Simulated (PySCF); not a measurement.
Choosing a molecule for a target property.

All species are isolated and taken at one optimised geometry, non-relativistic unless stated. Electronic properties by PySCF.

The conformers computed, where there is a choice (atom-mapped SMILES and torsion angles):
- `[CH3:1][C:2]([CH3:3])([CH3:4])[S:5][SiH2:6][NH:7][SiH3:8]`: C1–C2–S5–Si6 71°, C2–S5–Si6–N7 -168°, S5–Si6–N7–Si8 -175°
- `[CH:1]#[C:2][C@@H:3]([Cl:4])[SiH2:5][Si@H:6]([CH2:7][Cl:8])[O:9][CH3:10]`: C2–C3–Si5–Si6 -56°, C3–Si5–Si6–C7 -58°, Si5–Si6–C7–Cl8 -175°, Si5–Si6–O9–C10 180°
- `[CH:1]#[C:2][CH2:3][SiH2:4][O:5][SiH2:6][O:7][CH3:8]`: C2–C3–Si4–O5 60°, C3–Si4–O5–Si6 22°, Si4–O5–Si6–O7 50°, O5–Si6–O7–C8 177°
- `[CH:1]#[C:2][CH2:3][CH2:4][O:5][SiH2:6][O:7][SiH3:8]`: C2–C3–C4–O5 68°, C3–C4–O5–Si6 -111°, C4–O5–Si6–O7 171°, O5–Si6–O7–Si8 -47°
- `[CH2:1]=[C:2]([Si@@H:3]([OH:4])[CH2:5][SiH3:6])[S@:7]([CH3:8])=[O:9]`: C1–C2–Si3–O4 -163°, C2–Si3–C5–Si6 180°, C1–C2–S7–C8 -103°, H–O4–Si3–C2 -1°

(1) Wanted: smallest rotational constant below 1 GHz (GFN2-xTB) and HOMO energy above -7.2 eV (PBE0/pcSseg-1), at GFN2-xTB geometries. Which candidate meets both?
A. `C#C[C@H]1CC[SiH2]1`
B. `CC(C)(C)S[SiH2]N[SiH3]`
C. `C#C[C@@H](Cl)[SiH2][Si@H](CCl)OC`
D. `C#CC[SiH2]O[SiH2]OC`

(2) Wanted: dipole moment below 1.6 D (PBE0/pcSseg-1) and HOMO–LUMO gap below 7.6 eV (PBE0/pcSseg-1), at GFN2-xTB geometries. Which candidate meets both?
A. `[SiH3]C[Si@H](O)C(=C)[S@](C)=O`
B. `N([SiH2]SC(C)(C)C)[SiH3]`
C. `C#CCCO[SiH2]O[SiH3]`
D. `C#C[C@@H](Cl)[SiH2][Si@H](CCl)OC`

Answers

(1) B. Computed values:
```csv
species,smallest rotational constant,HOMO energy
C#C[C@@H](Cl)[SiH2][Si@H](CCl)OC,0.361 GHz,-7.69 eV
CC(C)(C)S[SiH2]N[SiH3],0.455 GHz,-6.76 eV
C#CC[SiH2]O[SiH2]OC,0.701 GHz,-7.34 eV
C#C[C@H]1CC[SiH2]1,1.669 GHz,-7.03 eV
```

(2) B. Computed values:
```
                         species  dipole moment  HOMO–LUMO gap
        N([SiH2]SC(C)(C)C)[SiH3]         1.09 D        6.56 eV
             C#CCCO[SiH2]O[SiH3]         1.45 D        8.19 eV
C#C[C@@H](Cl)[SiH2][Si@H](CCl)OC         1.83 D        6.94 eV
  [SiH3]C[Si@H](O)C(=C)[S@](C)=O         4.63 D        5.93 eV
```

Run times: 6 timed runs behind this (PBE0/pcSseg-1 NMR shielding; inputs of 14 to 23 atoms) took 17 s to 2.1 min of wall time each (median 71 s), on one thread of Arm Neoverse N1 or Arm Neoverse V1. The hosts were shared with other jobs.
